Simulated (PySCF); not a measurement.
Compound: (OMe)1Al(OSiH2)2O, CH7AlO4Si2.
Bonds: Al1–O2, Al1–O4, Al1–O8, O2–C3, O4–Si5, Si5–O6, O6–Si7, Si7–O8. Hydrogens: H9, H10, H11 on C3; H12, H13 on Si5; H14, H15 on Si7.

Computed by this run: PBE0-D3(BJ)/def2-SVP geometry optimisation, gas phase in PySCF 2.14.0; density fitting, grid level 1; the optimiser is geomeTRIC in internal coordinates, started from a GFN2-xTB structure with every atom displaced at random (about 0.03 Å).

Step 1: E = -31666.3416 eV
```
atom  x, y, z in Å  |  force x, y, z in eV/Å
Al1     0.1040    0.4196    0.2535    0.301   0.813  -0.293
O2      0.2377    1.8783    1.0226    0.032  -0.311  -0.105
C3      0.3753    3.1118    1.6105    0.147  -0.074   0.212
O4      0.6320    0.1337   -1.3503   -0.111  -0.369  -0.078
Si5     0.4147   -1.2745   -2.2202    0.199   0.525   0.203
O6     -0.3453   -2.4024   -1.2724    0.008  -0.215  -0.011
Si7    -0.8912   -2.4372    0.2902   -0.012   0.221   0.262
O8     -0.6147   -0.9359    0.9394   -0.349  -0.665   0.364
H9      1.2905    3.1684    2.2309    0.008  -0.052  -0.101
H10    -0.4670    3.3161    2.2935   -0.087   0.130  -0.101
H11     0.4437    3.9072    0.8513   -0.094   0.121   0.014
H12     1.7591   -1.8035   -2.5852   -0.107   0.002  -0.171
H13    -0.4961   -0.9942   -3.3574    0.125  -0.026  -0.198
H14    -0.1219   -3.4518    1.0647   -0.088  -0.026  -0.044
H15    -2.3536   -2.7118    0.2728    0.028  -0.073   0.048
```

Step 2: E = -31666.3796 eV
```
atom  x, y, z in Å  |  force x, y, z in eV/Å
Al1     0.0842    0.4297    0.2553    0.097   0.156  -0.140
O2      0.2328    1.8796    1.0245   -0.003  -0.025   0.001
C3      0.3834    3.1130    1.6148   -0.056   0.047  -0.025
O4      0.6162    0.1323   -1.3454   -0.088  -0.117   0.055
Si5     0.4181   -1.2639   -2.2194    0.007   0.054   0.071
O6     -0.3415   -2.4007   -1.2649    0.021   0.014  -0.011
Si7    -0.8965   -2.4387    0.3036    0.094   0.093   0.024
O8     -0.6341   -0.9409    0.9613   -0.107  -0.170   0.108
H9      1.3049    3.1548    2.2172    0.080  -0.001   0.039
H10    -0.4612    3.3395    2.2907    0.006  -0.002  -0.040
H11     0.4429    3.9190    0.8603   -0.019  -0.030   0.022
H12     1.7512   -1.7926   -2.6145   -0.011  -0.005  -0.048
H13    -0.4488   -0.9959   -3.3984    0.035  -0.013  -0.037
H14    -0.1332   -3.4669    1.0662   -0.037   0.015  -0.025
H15    -2.3511   -2.7444    0.2927   -0.019  -0.016   0.005
```

Task: Estimate the geometry and energy of step 3. (The exact step hangs on the optimiser's Hessian estimate; all steps are aligned on step 2, rigid shifts and turns removed.)

Result: E = -31666.3831 eV, largest force 0.070 eV/Å
```
atom  x, y, z in Å  |  force x, y, z in eV/Å
Al1     0.0754    0.4342    0.2555    0.033   0.003  -0.052
O2      0.2310    1.8813    1.0264    0.011  -0.009   0.006
C3      0.3869    3.1140    1.6177   -0.007   0.041  -0.015
O4      0.6027    0.1281   -1.3435   -0.044  -0.014   0.053
Si5     0.4189   -1.2643   -2.2204   -0.014  -0.045   0.004
O6     -0.3371   -2.4005   -1.2624    0.019   0.031   0.002
Si7    -0.8951   -2.4348    0.3068    0.024   0.013  -0.025
O8     -0.6429   -0.9396    0.9703   -0.022  -0.013   0.029
H9      1.3137    3.1541    2.2178   -0.022  -0.002  -0.012
H10    -0.4584    3.3421    2.2909    0.013  -0.005   0.006
H11     0.4414    3.9193    0.8630    0.010  -0.016   0.010
H12     1.7512   -1.7881   -2.6262    0.003   0.001   0.003
H13    -0.4350   -1.0052   -3.4115    0.001   0.001  -0.003
H14    -0.1367   -3.4660    1.0667   -0.002   0.008  -0.003
H15    -2.3489   -2.7508    0.2929   -0.003   0.005  -0.003
```

The energy changes by -0.0034 eV. The first-order estimate −F·Δx gives -0.0062 eV and the mean of the old and new forces, exact on a quadratic surface, -0.0035 eV. The step makes an angle of 66° with the force vector and moves no atom by more than 0.021 Å.

What follows is the cost of the whole optimisation. The run took 3.7 min on an Intel Xeon at 2.70 GHz with one thread, no GPU, shared host, and the process peaked at 0.64 GiB of memory.
